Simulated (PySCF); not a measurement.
Level of theory: PySCF 2.14.0 with r2SCAN-D4/def2-TZVP. All species are isolated molecules in the gas phase. One relaxed conformer stands for a flexible species; it need not be the lowest. Delta-SCF ions had no search for a lower state. Excitations are Tamm–Dancoff values on a coarser integration grid. The basis has no diffuse functions, so Rydberg states are missing or too high.

Reference species (SMILES): `N(=C/N=C)/[H]` (C–N–C–N torsion 67°) (neutral, multiplicity 1).

The T1 excitation (TDA) comes out as 3.69 eV. The S1 oscillator strength is 0.000 and the S1 excitation (TDA) comes out as 4.28 eV. The vertical ionisation energy (Delta-SCF) comes out as 9.60 eV.

Changed species: `NC#CN`.

Predict the effect on the T1 excitation (TDA), S1 oscillator strength, S1 excitation (TDA) and vertical ionisation energy (Delta-SCF).

the T1 excitation (TDA) goes up by 1.82 eV, to 5.51 eV; the S1 oscillator strength is nearly the same; the S1 excitation (TDA) goes up by 1.65 eV, to 5.93 eV; the vertical ionisation energy (Delta-SCF) drops by 1.43 eV, to 8.17 eV.
